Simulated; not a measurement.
Species: Am+. Configuration: [Rn] 5f7 7s1 (the NIST ground configuration). Calculated with a radial shooting solver on a logarithmic mesh with Libxc functionals: scalar-relativistic Kohn-Sham, r2SCAN, spin-polarised, spherical densities, finite nucleus; open shells are filled with parallel spins first (spin-orbit coupling, left out, can overturn this in heavy ions); meta-GGA in the generalised Kohn-Sham scheme; Fermi nuclear charge, rms radius 5.9048 fm.

Local quantities along the radius. ELF = 1/(1 + alpha^2) is the electron localisation function; alpha = (tau - tau_W)/tau_unif compares the Pauli kinetic energy density with that of the uniform gas (summed over spins). tau is taken from the large components.

```
   r/bohr * ELF (the largest magnitude, 0.999, reaches the edge; | marks zero)
 0.001648 |                                                      *
 0.001949 |                                                      *
 0.002288 |                                                      *
 0.002684 |                                                      *
  0.00315 |                                                      *
 0.003727 |                                                      *
 0.004373 |                                                      *
 0.005132 |                                                     *
 0.006071 |                                                     *
 0.007124 |                                                    *
  0.00836 |                                                 *
  0.00989 |                                            *
  0.01161 |                                    *
  0.01362 |                           *
  0.01611 |                   *
  0.01891 |                 *
  0.02219 |                     *
  0.02625 |                            *
   0.0308 |                                    *
  0.03614 |                                        *
  0.04275 |                                       *
  0.05017 |                                  *
  0.05888 |                         *
  0.06965 |                  *
  0.08174 |                     *
  0.09592 |                              *
   0.1126 |                                     *
   0.1332 |                                    *
   0.1563 |                           *
   0.1834 |                 *
   0.2169 |                    *
   0.2545 |                                *
   0.2987 |                                      *
   0.3534 |                                   *
   0.4147 |                        *
   0.4866 |               *
   0.5756 |                       *
   0.6755 |                                 *
   0.7927 |                                 *
   0.9377 |                           *
      1.1 |                       *
    1.291 |                         *
    1.528 |                             *
    1.793 |                              *
    2.104 |                        *
    2.489 |               *
     2.92 |         *
    3.427 |          *
    4.022 |                  *
    4.758 |                             *
    5.583 |                                 *
    6.552 |                              *
     7.75 |                   *
    9.095 |     *
    10.67 |*
```

On this mesh the ELF has minima near r = 0.019, 0.070, 0.18, 0.49, 1.1, 2.9 bohr, which separate the shells, and maxima near 0.036 (0.74), 0.11 (0.69), 0.30 (0.71), 0.79 (0.63), 1.8 (0.56), 5.6 (0.62).

Cost: the run behind this took 0.31 s (wall time) on one thread of Arm Neoverse V2. The host was shared with other jobs, which can slow a run.
